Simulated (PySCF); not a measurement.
GeH4S4

GeH4S4 is a small molecule, neutral, singlet. The structure, one conformer, was relaxed in the gas phase by PBE0-D3(BJ)/def2-SVP. No frequency run checks that it is a minimum.

SMILES: [SH][Ge]([SH])([SH])[SH]

Coordinates in Å:
```
S1      0.309   -1.335    1.746
Ge2     0.003   -0.003   -0.001
S3     -1.677   -0.872   -1.159
S4     -0.571    2.090    0.460
S5      1.954    0.107   -1.051
H6      1.475   -0.747    2.096
H7     -1.185   -2.130   -1.087
H8     -1.821    1.751    0.849
H9      1.557    1.115   -1.860
```

Shieldings: GIAO PBE0/pcSseg-2. Shifts are against computed references at the same level: H TMS (σ 31.24 ppm). Core levels by delta-SCF with SCAN, pcX-2 on the ionised atom and pcseg-1 elsewhere, spin-free X2C (2p3/2 is the spin-free 2p value less a third of a first-order spin-orbit splitting); from the vacuum level, for chosen atoms.

Q: Give the shieldings and core levels atom by atom.

A: 
```csv
atoms,bonded to,σ (ppm),δ (ppm),core level (eV)
S1 S3 S4 S5,1 Ge + 1 H,587.9,-,2p3/2 169.43
Ge2,4 S,1181.9,-,-
H6 H7 H8 H9,1 S,29.46,1.79,-
```

Values are those of this one static structure; atoms that internal rotation interchanges would show their mean in an NMR spectrum.

Q: By CAM-B3LYP/def2-SVPD (TDDFT singlets, Tamm-Dancoff triplets, ionisation by delta-SCF), where does absorption start, and what does vertical ionisation take?

A: The lowest singlet lies at 5.13 eV (f 0.017), the strongest of the first 6 at 5.47 eV (f 0.048), the lowest triplet at 4.69 eV; vertical ionisation takes 9.72 eV.

Shieldings and excitations lack spin-orbit coupling, which matters at and next to atoms heavier than Zn.

The 3 runs behind this took 4.1 min in all, one thread each of Arm Neoverse V1 on a shared host, launched as `OMP_NUM_THREADS=1 python cluster_run.py task.json out`.
